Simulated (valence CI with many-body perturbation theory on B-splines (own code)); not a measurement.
**Forbidden lines of Hs43+**

Level of theory: configuration interaction combined with many-body perturbation theory (CI+MBPT): five valence electrons over a frozen Dirac-Fock core [Kr] 4d10 4f14, a basis of 9 s, 9 p, 8 d, 6 f, 3 g, 1 h functions for each j, with the one-electron correlation potential Σ1 (screened to all orders), the two-electron term Σ2, the three-electron term Σ3, Breit, model QED; selected single and double excitations, second order for the rest (own B-spline code, finite nucleus).

No measured spectrum was set against this ion. As an estimate, large intervals hold to a few tenths of a per cent, small ones and those within an open d or f shell to about a per cent. The list stops below the first excitations out of the core. The start configuration was taken from a lighter ion of the sequence.

Lines 1 to 6 of 6 in falling wavelength, among levels below 2699300 cm⁻¹, chosen from the decays that carry over 1 % of a level's rate. Wavelengths and rates use the calculated energies. Electric multipoles are in the length gauge, E1 and E2 with the static RPA response of the core. S is in atomic units (e²a₀⁴ for E2 and M2, e²a₀⁶ for E3), for M1 in squared Bohr magnetons. Weak lines are less certain than strong ones. Lines between different terms over intervals too small for the method are left out, as are lines whose strength nearly cancels.

Levels are named by their leading jj configuration (3d3/2^4 stands for four electrons in 3d with j = 3/2), which in mixed levels can hold well under half, so a name can repeat and another be missing.

| λ vac (nm) | Upper | Lower | Type | A (s⁻¹) | S (a.u.) |
| --- | --- | --- | --- | --- | --- |
| 6.098 | (5s^2 5p1/2 5p3/2^2) J=3/2 | (5s^2 5p1/2^2 5p3/2) J=3/2 | M1 | 7.12e+07 | 2.39e+00 |
| 6.098 | (5s^2 5p1/2 5p3/2^2) J=3/2 | (5s^2 5p1/2^2 5p3/2) J=3/2 | E2 | 6.61e+06 | 1.99e-02 |
| 5.975 | (5s^2 5p1/2 5p3/2^2) J=5/2 | (5s^2 5p1/2^2 5p3/2) J=3/2 | E2 | 2.44e+07 | 9.95e-02 |
| 5.975 | (5s^2 5p1/2 5p3/2^2) J=5/2 | (5s^2 5p1/2^2 5p3/2) J=3/2 | M1 | 1.20e+07 | 5.71e-01 |
| 5.814 | (5s^2 5p1/2 5p3/2^2) J=1/2 | (5s^2 5p1/2^2 5p3/2) J=3/2 | M1 | 3.91e+07 | 5.70e-01 |
| 5.814 | (5s^2 5p1/2 5p3/2^2) J=1/2 | (5s^2 5p1/2^2 5p3/2) J=3/2 | E2 | 1.94e+07 | 2.31e-02 |

Timing: the run behind this took 2.3 min (wall time) on one thread of Arm Neoverse V1. The host was shared with other jobs, which can slow a run.
